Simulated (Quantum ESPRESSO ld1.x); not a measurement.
All-electron atom: Cm I in [Rn] 5f7 7s2 7f1 (not the ground configuration).

Method: scalar-relativistic Kohn-Sham, LDA (Slater exchange, VWN5 correlation), spin-polarised, spherical densities, point nucleus; open shells are filled with parallel spins first; computed with ld1.x of Quantum ESPRESSO 7.5.

Energy parts (hartree):
part                      energy
total                 -31210.483
kinetic                37484.254
electron-nucleus      -79710.050
Hartree                11510.308
exchange-correlation    -494.996

Orbitals (lengths in bohr, moments of r in powers of bohr; r(max) is where P^2 peaks; r(90%) holds 90 % of the orbital's charge):
orbital,occ.,eigenvalue (hartree),r(90%),<r^2>,r(max),<r^4>
1s down,1,-4736.89,0.0238,0.0002311,0.007493,1.550e-07
1s up,1,-4736.89,0.0238,0.0002311,0.007493,1.550e-07
2s up,1,-900.703,0.0840,0.003434,0.04514,0.00002079
2s down,1,-900.702,0.0840,0.003434,0.04514,0.00002079
2p up,3,-735.947,0.0830,0.003150,0.03910,0.00001987
2p down,3,-735.945,0.0830,0.003150,0.03910,0.00001986
3s up,1,-230.781,0.204,0.02202,0.1282,0.0007324
3s down,1,-230.752,0.204,0.02202,0.1282,0.0007323
3p up,3,-185.560,0.215,0.02406,0.1321,0.0009057
3p down,3,-185.529,0.215,0.02406,0.1321,0.0009055
3d up,5,-149.067,0.203,0.02011,0.1082,0.0007029
3d down,5,-149.042,0.203,0.02010,0.1082,0.0007028
4s up,1,-60.5047,0.427,0.1007,0.2847,0.01449
4s down,1,-60.4826,0.427,0.1007,0.2847,0.01449
4p up,3,-45.7707,0.467,0.1191,0.3067,0.02063
4p down,3,-45.7502,0.467,0.1191,0.3067,0.02062
4d up,5,-31.9072,0.495,0.1293,0.3093,0.02558
4d down,5,-31.8847,0.495,0.1292,0.3093,0.02553
4f up,7,-17.5291,0.505,0.1251,0.2660,0.02747
4f down,7,-17.4977,0.505,0.1250,0.2661,0.02735
5s up,1,-14.0277,0.864,0.4201,0.5847,0.2467
5s down,1,-13.9302,0.862,0.4182,0.5839,0.2444
5p up,3,-9.37133,0.985,0.5391,0.6527,0.4137
5p down,3,-9.24932,0.982,0.5362,0.6513,0.4096
5d up,5,-4.73763,1.17,0.7369,0.7325,0.8163
5d down,5,-4.59507,1.17,0.7336,0.7302,0.8118
6s up,1,-2.36180,1.90,1.994,1.228,5.691
6s down,1,-2.22913,1.92,2.036,1.232,5.976
6p up,3,-1.23594,2.39,3.096,1.475,14.32
6p down,3,-1.13817,2.45,3.236,1.491,15.83
5f up,7,-0.54641,1.92,1.770,0.9196,6.607
5f down,0,-0.40828,2.03,1.951,0.9191,8.851
7s up,1,-0.35594,4.92,13.10,3.020,253.9
7s down,1,-0.33784,5.06,13.82,3.104,282.4
7f up,1,-0.01415,38.6,859.2,30.50,1004000
7f down,0,-0.01245,39.0,838.3,31.05,1013000

The highest occupied level is 7f up at -0.385 eV. The configuration is held as typed, so some empty levels lie below it. The density falls to 0.001 e/bohr^3 at r = 4.81 bohr. Spin moment in Bohr magnetons: 8.

The calculation behind this needed 2.8 s (wall time) on one thread (processor not recorded).
